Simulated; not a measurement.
`BB(C)F` + `BCO` → `BCB(B)F` + CH₃OH  (formal exchange of groups at a B–C bond)

Isolated molecules relaxed with PBE0-D4/def2-TZVP; ΔE leaves out vibrations. CBS: MP2 limit from def2 TZ/QZ plus the TZ coupled-cluster correction, frozen cores. This one scheme is used for every species. DFT in def2-TZVPP. Each species was taken in one conformer, which may not be the lowest. Close contacts that the SMILES don't draw, and that count in the energies: O···B 1.68 Å in `BCO`.

`BB(C)F`:

```xyz
9

B    -0.958   -0.596   -1.165
B    -0.336   -0.301    0.368
C     0.895    0.628    0.643
F    -0.894   -0.888    1.436
H    -1.809    0.098   -1.646
H    -0.534   -1.470   -1.867
H     1.252    1.187   -0.223
H     1.723    0.007    1.007
H     0.662    1.335    1.447
```

`BCO`:

Z-matrix (Å, degrees):
```
B
O 1 1.676
C 1 1.551 2 55.2
H 1 1.199 2 109.7 3 -111.5
H 1 1.194 2 109.5 3 113.5
H 2 0.963 1 108.4 3 101.3
H 3 1.085 1 122.4 2 96.4
H 3 1.086 1 122.7 2 -100.9
```

`BCB(B)F`:

Cartesian coordinates in Å:
```
B 0.862 -0.537 -1.482
C -0.361 0.204 -0.890
B -0.569 -0.303 0.593
B -0.117 0.623 1.918
F -1.129 -1.505 0.754
H 1.952 -0.043 -1.445
H 0.743 -1.636 -1.939
H -1.284 -0.084 -1.409
H -0.230 1.289 -0.888
H 0.998 0.588 2.356
H -0.866 1.403 2.433
```

CH₃OH:

Cartesian coordinates in Å:
```
C 0.012 -0.312 -0.171
O 0.050 1.089 -0.025
H 0.160 -0.528 -1.229
H -0.952 -0.739 0.132
H 0.810 -0.813 0.393
H -0.080 1.303 0.900
```

```csv
level,ΔE (kJ/mol)
PBE-D4,-4.5
B2PLYP,-13.1
r2SCAN,-7.7
r2SCANh,-9.2
BHLYP,-21.6
CAM-B3LYP,-11.5
SCS-MP2/def2-TZVPP,-13.0
HF/CBS(def2),-41.1
```

(1) What does CCSD(T)/CBS give? (Best estimate.)

Largest T1 diagnostic among the species: 0.013.

## Answers

(1) The calculation gave: -14.0 kJ/mol. The listed levels differ from it by 9.5, 0.9, 6.3, 4.8, -7.6, 2.5, 1.0, -27.1 kJ/mol.

Leaving LDA and LC-ωPBE aside and taking each functional with its dispersion term where it has one, the values, not all of them listed here, spread over 18.7 kJ/mol, from BHLYP-D4 to PBE-D4. LDA lies +12.9 kJ/mol from PBE without D4. In def2-TZVPP, CCSD(T) changes the Hartree–Fock value by +28.6 kJ/mol (the triples alone add +4.3 kJ/mol) and MP2 changes it by +30.4 kJ/mol.

CCSD(T)/CBS has its own doubt, a few kJ/mol and more with outer-core shells, so smaller differences from it don't rank the levels.

Wall-clock times of runs on species here (6 to 11 atoms): PBE-D4/def2-TZVPP single point (4 runs), 1.4 to 3.8 s each; PBE0-D4/def2-TZVPP single point (4 runs), 1.2 to 4 s each; BHLYP-D4/def2-TZVPP single point (4 runs), 1.3 to 3.9 s each; PBE0-D4/def2-TZVP relaxation (4 runs), 6 to 91 s each; CCSD(T)/def2-TZVPP single point (4 runs), 6.5 s to 9.5 min each; PBE0-D4/def2-TZVP vibrational analysis (4 runs), 29 s to 3.6 min each. They ran on 2 threads of various AMD EPYC and Arm Neoverse processors (where recorded). Some hosts were shared, so the times are rough. The program was a development build.
